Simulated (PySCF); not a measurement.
**NiCpI(PH3) in a uniform electric field**

Compound: NiCpI(PH3), C₅H₈INiP (singlet state).
Geometry (PBE0-D3(BJ)/def2-SVP, Å), atoms numbered from 1 in this order:
```
atom  x, y, z in Å
Ni1    0.294   -0.139   -0.494
C2    -0.685   -0.303    1.328
C3    -0.286    1.081    1.131
C4     1.109    1.118    1.044
C5     1.573   -0.242    1.125
C6     0.474   -1.099    1.414
H7    -1.712   -0.647    1.449
H8    -0.963    1.932    1.070
H9     1.729    1.994    0.864
H10    2.613   -0.551    1.034
H11    0.517   -2.177    1.557
I12    1.901   -0.644   -2.326
P13   -1.274   -0.098   -1.931
H14   -1.182    0.826   -3.001
H15   -2.609    0.190   -1.521
H16   -1.535   -1.274   -2.676
```

Level: CAM-B3LYP/def2-SVPD (PySCF); nuclei fixed, core orbitals frozen in the response. Permanent dipole (-4.487, 0.967, 1.750) D (1 au = 2.5417 D). Static polarisability (au):

```
x   148.40  -6.31  -5.59
y    -6.31 115.22   8.94
z    -5.59   8.94 168.06
```

Only the terms in μ and α are kept: μ(F) = μ + αF and ΔE = −μ·F − ½ F·αF.

Task: Apply 0.008 au along ±x, ±y and ±z in turn. Tabulate induced and total dipoles and both energy terms.

Result: 
```
field along  induced x (D)  induced y (D)  induced z (D)  total size (D)  −μ·F (kJ/mol)  −½F·αF (kJ/mol)
         +x          3.018         -0.128         -0.114           2.354        +37.079          -12.468
         −x         -3.018          0.128          0.114           7.810        -37.079          -12.468
         +y         -0.128          2.343          0.182           5.999         -7.991           -9.680
         −y          0.128         -2.343         -0.182           4.832         +7.991           -9.680
         +z         -0.114          0.182          3.417           7.013        -14.461          -14.120
         −z          0.114         -0.182         -3.417           4.746        +14.461          -14.120
```

Task: For the field (0.0056, -0.0040, -0.0008) au, what is the induced dipole, and what angle does it make with the field?

Result: αF = (2.188, -1.279, -0.512) D, at 7.0° to the field. The polarisability along this direction, F·αF/F², is 145.73 au, against a mean of 143.90 au.

Task: At what field along the permanent dipole would the induced dipole along it equal the permanent one, in this linear picture?

Result: The polarisability along the dipole is 156.77 au, so F = 1.9327 au / 156.77 au = 0.0123 au = 0.63 V/Å; higher-order terms are ignored.

Task: What field makes μF equal to kT at 100 K?

Result: kT = 0.3167 × 10⁻³ Eh, so F = 0.000164 au = 0.843 MV/cm.

Task: Induction energy −ᾱe²/2R⁴ of a unit charge at 8 Å, the molecule taken as a point?

Result: R = 15.12 bohr, so the energy is −143.9/(2 × 15.12⁴) Eh = -3.62 kJ/mol. The charge–dipole term at its most favourable orientation, −μe/R², is -22.2 kJ/mol.

Isolated species at its PBE0-D3(BJ)/def2-SVP geometry, gas phase. Atoms past krypton carry effective core potentials; spin–orbit coupling is left out.

Time and hardware: the TDDFT CAM-B3LYP/def2-SVPD run behind this (16 atoms in its input) needed 29 min of wall time on one thread of Intel Xeon at 2.5 GHz, with a peak memory of 1.7 GiB. The host was shared, so the time is rough.
